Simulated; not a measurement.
## Ag⁺ ··· CO2

The pair of Ag⁺ (SMILES [Ag+], atom 1) and CO2 (SMILES O=C=O, atoms 2–4), both closed shells, in one local arrangement (a lower one may exist), relaxed at PBE0-D4/def2-TZVP:

```
4
angstrom
Ag -0.7068 -0.2557 -2.4770
O -0.1027 -0.0269 -0.2791
C 0.2388 0.0861 0.8352
O 0.5708 0.1963 1.9209
```

Basis: def2-TZVPPD, with def2-QZVPPD for the basis limit; cores frozen in the correlated methods. Filled d shells of the heavier atoms are correlated. Core potentials replace the inner electrons of the atoms past krypton. B3LYP uses VWN-RPA correlation. Extrapolation: Hartree–Fock as exp(−7.88 √X), correlation as X^−2.97. Interaction energies count from these two fragments, frozen as in the pair, with the counterpoise correction; negative means bound.

Problem. What is the interaction energy by CCSD(T) at an estimated basis limit (MP2 extrapolated from triple and quadruple zeta, plus CCSD(T) − MP2 in triple zeta)? (Judge from chemistry; the value comes from the calculation.)

Solution. By the calculation: -67.9 kJ/mol. Hartree–Fock alone gives -45.7 kJ/mol at the basis limit. It counts from the two fragments frozen as in the pair.

The same quantity by other methods in triple zeta, and each one's difference from that estimate:
```
   method  E_int (kJ/mol)  difference
   PBE-D4           -72.5        -4.6
revPBE-D4           -64.1         3.7
  BLYP-D4           -73.6        -5.8
r2SCAN-D4           -74.9        -7.1
   B97M-V           -70.9        -3.1
  PBE0-D4           -67.1         0.8
 B3LYP-D4           -70.7        -2.8
 HSE06-D4           -66.7         1.1
  wB97X-V           -65.9         1.9
  wB97M-V           -65.7         2.1
   B2PLYP           -64.1         3.7
       HF           -44.5        23.4
      MP2           -61.8         6.1
     CCSD           -58.1         9.8
  CCSD(T)           -59.7         8.2
```
Differences are method less estimate.

Problem. Which atoms make the shortest contact between the fragments?

Solution. Ag1 and O2, 2.29 Å apart.

Energy to bend the free fragments (PBE0-D4 minima) into their shapes in the pair, CCSD(T)/def2-TZVPPD: CO2 2.4 kJ/mol. This must be added to the interaction energy to get the binding energy from relaxed fragments.

Basis-set superposition shift (counterpoise-corrected less uncorrected): CCSD(T) 6.5; MP2 6.0; HF 0.3; PBE0-D4 0.3; wB97M-V 0.3 kJ/mol.

No T1 diagnostic of these runs exceeds 0.019.

For scale, one of the runs: CCSD(T)/def2-TZVPPD, 173 basis functions, launched by `dft run in.yaml --threads 4 --pin off --events-out ev --progress --plain --max-ram 9574MiB`. Time: 18 s of wall clock on 4 CPU threads of an AMD EPYC 9R45; the host was shared. Peak host memory: 1.9 GiB.
